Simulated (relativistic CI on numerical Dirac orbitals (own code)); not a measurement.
**Energy levels of Cn LXX**

Computed by Dirac-Coulomb-Breit CI, KLI orbitals optimised for each configuration, a model potential for QED, unscaled Slater integrals (own radial code, finite nucleus).

Configuration list (outside the closed core [Ar] 3d10): 4s²4p⁶4d⁷, 4s²4p⁶4d⁶4f, 4s²4p⁵4d⁸, 4s²4p⁵4d⁷4f, 4s4p⁶4d⁸, 4s4p⁶4d⁷4f, 4s²4p⁶4d⁶5s, 4s²4p⁶4d⁵4f5s, 4s²4p⁶4d⁶5p, 4s²4p⁵4d⁷5s, 4s²4p⁶4d⁶5f, 4s²4p⁶4d⁵5s5p, 4p⁶4d⁸4f, 4s²4p⁶4d⁶6s, 4s4p⁶4d⁷5s, 4p⁶4d⁹, 4p⁵4d¹⁰, 4p⁵4d⁹4f, 4s²4p⁶4d⁵5s², 4s²4p⁶4d⁴4f5s², 4s²4p⁵4d⁵4f5s², 4s4p⁶4d⁵4f5s², 4p⁶4d⁸5s, 4p⁵4d⁹5s, 4p⁵4d⁸4f5s, 4p⁶4d⁷5s², 4p⁶4d⁶4f5s², 4p⁵4d⁸5s², 4p⁵4d⁷4f5s². Double excitations out of closed p, d and f shells are left out; levels of such configurations are missing from the list, as are those of other unlisted configurations, and high levels can miss mixing partners.

The lowest level is 4s²4p⁶4d⁷ ⁴F9/2, with 51 % of that term; Hund's rules for 4s²4p⁶4d⁷ give ⁴F with J = 9/2, in agreement.

| No. | Configuration | Term | J | E (Ry) | % | Landé g | jj configuration (%) |
| --- | --- | --- | --- | --- | --- | --- | --- |
| 1 | 4s²4p⁶4d⁷ | ⁴F | 9/2 | 0.0000 | 51 | 1.197 | 4d5/2^3 (99) |
| 2 | 4s²4p⁶4d⁷ | ²P | 3/2 | 0.7120 | 49 | 1.196 | 4d5/2^3 (99) |
| 3 | 4s²4p⁶4d⁷ | ²D | 5/2 | 1.2053 | 53 | 1.197 | 4d5/2^3 (99) |
| 4 | 4s²4p⁶4d⁷ | ⁴F | 7/2 | 11.1351 | 80 | 1.161 | 4d3/2^3 4d5/2^4 (99) |
| 5 | 4s²4p⁶4d⁷ | ⁴F | 9/2 | 11.4643 | 41 | 1.114 | 4d3/2^3 4d5/2^4 (99) |
| 6 | 4s²4p⁶4d⁷ | ⁴P | 3/2 | 11.6958 | 38 | 1.054 | 4d3/2^3 4d5/2^4 (100) |
| 7 | 4s²4p⁶4d⁷ | ⁴P | 5/2 | 11.8111 | 55 | 1.364 | 4d3/2^3 4d5/2^4 (99) |
| 8 | 4s²4p⁶4d⁷ | ²P | 1/2 | 11.8707 | 52 | 1.617 | 4d3/2^3 4d5/2^4 (100) |
| 9 | 4s²4p⁶4d⁷ | ²H | 11/2 | 11.9184 | 100 | 1.078 | 4d3/2^3 4d5/2^4 (100) |
| 10 | 4s²4p⁶4d⁷ | ²F | 7/2 | 12.3591 | 64 | 1.047 | 4d3/2^3 4d5/2^4 (99) |
| 11 | 4s²4p⁶4d⁷ | ²F | 5/2 | 12.5119 | 54 | 1.026 | 4d3/2^3 4d5/2^4 (99) |
| 12 | 4s²4p⁶4d⁷ | ²D | 3/2 | 13.6186 | 88 | 0.813 | 4d3/2^3 4d5/2^4 (99) |
| 13 | 4s²4p⁶4d⁷ | ⁴F | 5/2 | 22.6509 | 70 | 1.072 | 4d3/2^2 4d5/2^5 (100) |
| 14 | 4s²4p⁶4d⁷ | ⁴P | 3/2 | 22.8888 | 37 | 1.131 | 4d3/2^2 4d5/2^5 (100) |
| 15 | 4s²4p⁶4d⁷ | ²H | 9/2 | 23.1351 | 54 | 1.003 | 4d3/2^2 4d5/2^5 (100) |
| 16 | 4s²4p⁶4d⁷ | ⁴P | 1/2 | 23.2090 | 52 | 1.696 | 4d3/2^2 4d5/2^5 (100) |
| 17 | 4s²4p⁶4d⁷ | ²G | 7/2 | 23.2545 | 48 | 1.023 | 4d3/2^2 4d5/2^5 (99) |
| 18 | 4s²4p⁶4d⁷ | ²D | 5/2 | 24.6296 | 62 | 1.164 | 4d3/2^2 4d5/2^5 (99) |
| 19 | 4d⁶(3F)4f | ⁴G° | 9/2 | 27.4879 | 22 | 1.074 | 4d5/2^2 4f5/2 (99) |
| 20 | 4d⁶(3F)4f | ⁴F° | 7/2 | 27.8768 | 21 | 1.131 | 4d5/2^2 4f5/2 (99) |
| 21 | 4d⁶(3F)4f | ⁴H° | 11/2 | 27.8777 | 21 | 1.097 | 4d5/2^2 4f5/2 (97) |
| 22 | 4d⁶(3F)4f | ⁴D° | 5/2 | 28.0745 | 19 | 1.197 | 4d5/2^2 4f5/2 (99) |
| 23 | 4d⁶(3P)4f | ⁴D° | 3/2 | 28.1325 | 25 | 1.082 | 4d5/2^2 4f5/2 (99) |
| 24 | 4d⁶(3P)4f | ⁴D° | 1/2 | 28.1574 | 55 | 0.364 | 4d5/2^2 4f5/2 (99) |
| 25 | 4d⁶(3F)4f | ²I° | 13/2 | 28.3511 | 25 | 1.069 | 4d5/2^2 4f5/2 (99) |
| 26 | 4d⁶(1D)4f | ²F° | 5/2 | 28.3692 | 25 | 1.013 | 4d5/2^2 4f5/2 (99) |
| 27 | 4d⁶(3F)4f | ⁴P° | 3/2 | 28.5432 | 18 | 1.328 | 4d5/2^2 4f5/2 (98) |
| 28 | 4d⁶(1D)4f | ²H° | 9/2 | 28.6319 | 24 | 1.033 | 4d5/2^2 4f5/2 (99) |
| 29 | 4d⁶(1D)4f | ²G° | 7/2 | 28.8801 | 22 | 1.036 | 4d5/2^2 4f5/2 (97) |
| 30 | 4d⁶(1S)4f | ²F° | 5/2 | 29.9055 | 34 | 0.888 | 4d5/2^2 4f5/2 (96) |
| 31 | 4d⁶(3F)4f | ⁴H° | 13/2 | 31.4702 | 40 | 1.166 | 4d5/2^2 4f7/2 (98) |
| 32 | 4d⁶(3F)4f | ²F° | 7/2 | 31.6106 | 30 | 1.175 | 4d5/2^2 4f7/2 (98) |
| 33 | 4d⁶(3F)4f | ⁴I° | 15/2 | 31.7382 | 44 | 1.170 | 4d5/2^2 4f7/2 (100) |
| 34 | 4d⁶(3F)4f | ⁴F° | 9/2 | 32.0362 | 26 | 1.179 | 4d5/2^2 4f7/2 (91) |
| 35 | 4d⁶(3P)4f | ⁴G° | 11/2 | 32.1290 | 39 | 1.171 | 4d5/2^2 4f7/2 (98) |
| 36 | 4d⁶(3P)4f | ²D° | 3/2 | 32.2157 | 31 | 1.117 | 4d5/2^2 4f7/2 (96) |
| 37 | 4d⁶(1G)4f | ²P° | 1/2 | 32.3240 | 32 | 1.281 | 4d5/2^2 4f7/2 (90) |
| 38 | 4d⁶(3P)4f | ⁴F° | 9/2 | 32.3919 | 30 | 1.166 | 4d5/2^2 4f7/2 (98) |
| 39 | 4d⁶(3F)4f | ²D° | 5/2 | 33.0155 | 21 | 1.143 | 4d5/2^2 4f7/2 (87) |
| 40 | 4d⁶(3F)4f | ⁴G° | 11/2 | 33.2027 | 25 | 1.143 | 4d5/2^2 4f7/2 (86) |
| 41 | 4d⁶(1G)4f | ²D° | 3/2 | 33.6800 | 25 | 1.191 | 4d5/2^2 4f7/2 (92) |
| 42 | 4s²4p⁶4d⁶4f | ²F° | 5/2 | 33.7740 | 22 | 1.132 | 4d5/2^2 4f7/2 (88) |
| 43 | 4d⁶(1S)4f | ²F° | 7/2 | 33.8060 | 32 | 1.147 | 4d5/2^2 4f7/2 (97) |
| 44 | 4d⁶(1D)4f | ²F° | 7/2 | 33.9289 | 22 | 1.136 | 4d5/2^2 4f7/2 (85) |
| 45 | 4s²4p⁶4d⁷ | ²D | 3/2 | 34.5844 | 48 | 0.806 | 4d3/2 4d5/2^6 (100) |
| 46 | 4p⁵4d⁸(3F) | ⁴G° | 11/2 | 35.7657 | 80 | 1.226 | 4p3/2^3 4d5/2^4 (93) |
| 47 | 4p⁵4d⁸(1D) | ²D° | 5/2 | 36.2908 | 44 | 1.166 | 4p3/2^3 4d5/2^4 (80) |
| 48 | 4p⁵4d⁸(3F) | ⁴F° | 9/2 | 36.3532 | 42 | 1.209 | 4p3/2^3 4d5/2^4 (75) |
| 49 | 4p⁵4d⁸(1D) | ²F° | 7/2 | 36.4907 | 44 | 1.225 | 4p3/2^3 4d5/2^4 (86) |
| 50 | 4p⁵4d⁸(1D) | ²P° | 1/2 | 36.9079 | 39 | 1.164 | 4p3/2^3 4d5/2^4 (69) |
| 51 | 4p⁵4d⁸(3F) | ²F° | 7/2 | 36.9979 | 28 | 1.216 | 4p3/2^3 4d5/2^4 (62) |
| 52 | 4p⁵4d⁸(1D) | ²P° | 3/2 | 37.5948 | 26 | 1.243 | 4p3/2^3 4d5/2^4 (60) |
| 53 | 4p⁵4d⁸(3F) | ²D° | 5/2 | 37.8111 | 41 | 1.164 | 4p3/2^3 4d5/2^4 (72) |
| 54 | 4p⁵4d⁸(1S) | ²P° | 3/2 | 38.0459 | 54 | 1.307 | 4p3/2^3 4d5/2^4 (87) |
| 55 | 4d⁶(5D)4f | ⁶G° | 7/2 | 38.3532 | 28 | 1.017 | 4d3/2^3 4d5/2^3 4f5/2 (97) |
| 56 | 4d⁶(3H)4f | ⁴I° | 9/2 | 38.4616 | 23 | 1.035 | 4d3/2^3 4d5/2^3 4f5/2 (99) |
| 57 | 4d⁶(5D)4f | ⁶F° | 5/2 | 38.5735 | 25 | 1.086 | 4d3/2^3 4d5/2^3 4f5/2 (98) |
| 58 | 4d⁶(5D)4f | ⁶D° | 1/2 | 38.6498 | 40 | 2.175 | 4d3/2^3 4d5/2^3 4f5/2 (98) |
| 59 | 4d⁶(5D)4f | ⁶D° | 3/2 | 38.6759 | 22 | 1.253 | 4d3/2^3 4d5/2^3 4f5/2 (96) |
| 60 | 4d⁶(3G)4f | ⁴I° | 11/2 | 38.7312 | 29 | 1.039 | 4d3/2^3 4d5/2^3 4f5/2 (98) |
| 61 | 4s²4p⁶4d⁶4f | ⁴H° | 7/2 | 38.8662 | 22 | 1.092 | 4d3/2^3 4d5/2^3 4f5/2 (99) |
| 62 | 4d⁶(3P)4f | ⁴F° | 3/2 | 38.8882 | 37 | 0.609 | 4d3/2^3 4d5/2^3 4f5/2 (98) |
| 63 | 4d⁶(3F)4f | ⁴H° | 9/2 | 38.8993 | 21 | 1.088 | 4d3/2^3 4d5/2^3 4f5/2 (98) |
| 64 | 4d⁶(3H)4f | ⁴K° | 13/2 | 38.9501 | 22 | 1.040 | 4d3/2^3 4d5/2^3 4f5/2 (98) |
| 65 | 4d⁶(1I)4f | ²I° | 11/2 | 38.9917 | 27 | 1.051 | 4d3/2^3 4d5/2^3 4f5/2 (99) |
| 66 | 4s²4p⁶4d⁶4f | ⁴D° | 5/2 | 39.0360 | 20 | 1.310 | 4d3/2^3 4d5/2^3 4f5/2 (97) |
| 67 | 4d⁶(3H)4f | ⁴K° | 15/2 | 39.1188 | 28 | 1.022 | 4d3/2^3 4d5/2^3 4f5/2 (99) |
| 68 | 4d⁶(3H)4f | ²L° | 17/2 | 39.1502 | 36 | 1.018 | 4d3/2^3 4d5/2^3 4f5/2 (100) |
| 69 | 4d⁶(3D)4f | ⁴H° | 7/2 | 39.2013 | 17 | 1.077 | 4d3/2^3 4d5/2^3 4f5/2 (98) |
| 70 | 4d⁶(5D)4f | ⁴H° | 13/2 | 39.2468 | 22 | 1.063 | 4d3/2^3 4d5/2^3 4f5/2 (99) |

Energies count from the lowest computed level; ° marks odd parity. Percentages are summed over parent terms; the parents shown are those of the largest component, closed shells are left out there. Filled j subshells are mostly left out of the jj labels.

The mean weight of the leading LS term, summed over parents, in these 70 levels is 38 %, and that of the leading jj configuration (from the same eigenvectors) 95 %, so jj coupling describes them better and the LS labels are nominal.

At this charge energies of transitions that change n are usually good to better than 1 %, and those within a shell (Δn = 0) to a few per cent.

LS names give the leading component of a level, which can be under half, so a name can repeat, a term be missing and a line seem to break the LS rules.

Run time: the calculation behind this took 21 s of wall time on one thread of Arm Neoverse N1. The host was shared, so the time is rough.
